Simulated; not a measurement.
Molecule: sum formula H$_{4}$SiO$_{4}$ (charge 0, singlet). 
Structure (B3LYP-D3(BJ)/def2-TZVP minimum search):
```
Si
O 1 1.6355
H 2 0.9604 1 117.22
O 1 1.6355 2 106.43 3 161.14
H 4 0.9604 1 117.22 2 -37.16
O 1 1.6355 2 115.73 3 -80.85
H 6 0.9604 1 117.22 2 -80.85
O 1 1.6355 2 106.43 3 37.16
H 8 0.9604 1 117.22 2 -161.14
```
Charge 0, spin multiplicity 1.

Property: vertical triplet-singlet gap (E(triplet) - E(singlet); each state is the SCF solution reached for its spin; the molecule has degenerate orbitals, so one determinant may break the symmetry; for the triplet the Hartree-Fock reference is unstable and T1 is 0.035), in kJ/mol. Valence correlation only, unless marked. UHF or UKS for open shells. Spin-orbit coupling is left out. No relativistic terms. 

```tsv
level	program	vertical triplet-singlet gap (kJ/mol)
HF/aug-cc-pV(Q+d)Z	unnamed code	683.6
PBE/def2-TZVPD	unnamed code	628.6
BHLYP/def2-TZVPD	unnamed code	755.8
wB97X-V/def2-TZVPD	unnamed code	786.2
B2PLYP/def2-TZVPD	unnamed code	767.3
RI-MP2/aug-cc-pV(Q+d)Z	unnamed code	825.3
```
